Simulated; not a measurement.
Values are calculated unless marked as measured or tabulated.
Question: Isoelectronic series with 8 electrons, each ion in its NIST ground configuration. Level of theory: Dirac Kohn-Sham, PBE, spin-unpolarised, spherical densities, finite nucleus; open shells fill j = l - 1/2 first; Fermi nuclear charge, rms radius of each element as measured or else 0.836 A^(1/3) + 0.57 fm (a radial shooting solver on a logarithmic mesh with Libxc functionals). Total energies (hartree) and orbital eigenvalues (eV):

| ion | configuration | E (hartree) | 2p3/2 | 2p1/2 |
|---|---|---|---|---|
| O | [He] 2s2 2p4 | -75.00272 | -9.0132 | -9.0498 |
| Al5+ | [He] 2s2 2p4 | -230.50609 | -175.9896 | -176.5297 |
| Ar10+ | [He] 2s2 2p4 | -474.62962 | -515.1916 | -517.8133 |
| V15+ | [He] 2s2 2p4 | -808.27984 | -1025.111 | -1033.226 |
| Ni20+ | [He] 2s2 2p4 | -1232.81703 | -1705.863 | -1725.489 |
| As25+ | [He] 2s2 2p4 | -1750.02146 | -2557.920 | -2598.521 |
| Sr30+ | [He] 2s2 2p4 | -2362.12828 | -3581.978 | -3657.401 |
| Tc35+ | [He] 2s2 2p4 | -3071.87107 | -4778.921 | -4908.464 |
| Cd40+ | [He] 2s2 2p4 | -3882.55276 | -6149.816 | -6359.459 |
| I45+ | [He] 2s2 2p4 | -4798.13456 | -7695.912 | -8019.763 |
| Ce50+ | [He] 2s2 2p4 | -5823.3396 | -9418.639 | -9900.669 |
| Eu55+ | [He] 2s2 2p4 | -6963.7700 | -11319.61 | -12015.75 |
| Er60+ | [He] 2s2 2p4 | -8226.1798 | -13400.64 | -14381.37 |
| Ta65+ | [He] 2s2 2p4 | -9618.6311 | -15663.72 | -17017.31 |
| Pt70+ | [He] 2s2 2p4 | -11150.8494 | -18111.03 | -19947.70 |
| Ra80+ | [He] 2s2 2p4 | -14684.0383 | -23568.16 | -26817.73 |
| Np85+ | [He] 2s2 2p4 | -16717.8485 | -26583.34 | -30841.11 |
| Cf90+ | [He] 2s2 2p4 | -18957.7467 | -29793.52 | -35332.39 |
| Lr95+ | [He] 2s2 2p4 | -21432.4519 | -33201.90 | -40370.76 |
| Hs100+ | [He] 2s2 2p4 | -24180.4122 | -36811.76 | -46063.61 |

Estimate the row of Bi75+ ([He] 2s2 2p4).

Answer: E (hartree) -12834.5989; 2p3/2 -20744.98; 2p1/2 -23202.20.

Run times: 21 timed runs behind this took 0.04 s of wall time each, on one thread (processor not recorded).
